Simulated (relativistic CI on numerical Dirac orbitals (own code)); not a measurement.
Calculated at this level of theory: Dirac-Coulomb-Breit CI, orbitals from a KLI potential per configuration, model QED (radiative potential, 1s self-energy scaled to tabulated hydrogen-like ionisation energies up to Z = 110 and extrapolated), unscaled Slater integrals (own radial code, finite nucleus).

The strongest absorption lines from the ground level of an ion, among the configurations computed and to levels below about 959 eV (vacuum wavelength in nm, gf): 1.9926 (1), 2.0153 (3.7), 2.1331 (3.6), 2.1353 (6.2), 2.1354 (2.7), 2.4255 (1.5), 4.6495 (5.9), 4.7253 (2.8).

Question: Which ion is it?
A. Og⁵¹⁺
B. Ds⁴³⁺
C. Og⁴⁹⁺
D. Og⁵³⁺

Answer: A. Og⁵¹⁺ has 67 electrons and the ground level 4f¹⁴5s²5p⁵ ²P°3/2; the strongest line goes to 4f¹⁴5s²5p⁴5d ²D5/2. The pattern of lines fixes the number of electrons, and along that sequence the line energies rise steadily with the charge (about as its square where n changes within one kind of shell, about linearly where n is kept but much faster in heavy ions where fine structure, which grows about as Z⁴, sets the gap, and irregularly where shells cross), which fixes Z. Configurations outside the model, such as inner-shell arrays, can give stronger lines. At this charge energies of transitions that change n are usually good to better than 1 %, and those within a shell (Δn = 0) to a few per cent.

LS names give the leading component of a level, which can be under half, so a name can repeat, a term be missing and a line seem to break the LS rules.

Time and hardware: the calculation behind this took 0.76 s of wall time on one thread of Intel Xeon 6975P-C (Granite Rapids). The host was shared with other jobs.
